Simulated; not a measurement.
Isoelectronic series with 42 electrons, all held in the configuration [Kr] 4d6, which need not be the ground one along the series. All-electron calculation, Dirac Kohn-Sham, PBE, spin-unpolarised, spherical densities, point nucleus; open shells fill j = l - 1/2 first. Program: a radial shooting solver on a logarithmic mesh with Libxc functionals. Total energies (hartree) and mean radii <r> (bohr):

ion,E (hartree),4d5/2,4d3/2
Hg38+,-18802.9044,0.3865,0.3797
Pb40+,-19943.9931,0.3722,0.3653
Po42+,-21127.5699,0.3589,0.3519
Rn44+,-22354.9375,0.3465,0.3395
Ra46+,-23627.5248,0.3350,0.3279
Th48+,-24946.9037,0.3242,0.3170
U50+,-26314.8098,0.3141,0.3068
Pu52+,-27733.1669,0.3046,0.2972
Cm54+,-29204.1168,0.2956,0.2881
Cf56+,-30730.0560,0.2872,0.2796
Fm58+,-32313.6800,0.2792,0.2715
No60+,-33958.0392,0.2716,0.2638
Rf62+,-35666.6092,0.2645,0.2565
Sg64+,-37443.3797,0.2577,0.2496
Hs66+,-39292.9704,0.2512,0.2431
Ds68+,-41220.7824,0.2450,0.2368
Cn70+,-43233.2011,0.2392,0.2308
Fl72+,-45337.8727,0.2336,0.2251
Lv74+,-47544.0921,0.2282,0.2196
Og76+,-49863.3583,0.2231,0.2144

Timing: 20 timed runs behind this needed 0.09 to 0.1 s of wall time each (median 0.1 s), on one thread (processor not recorded).
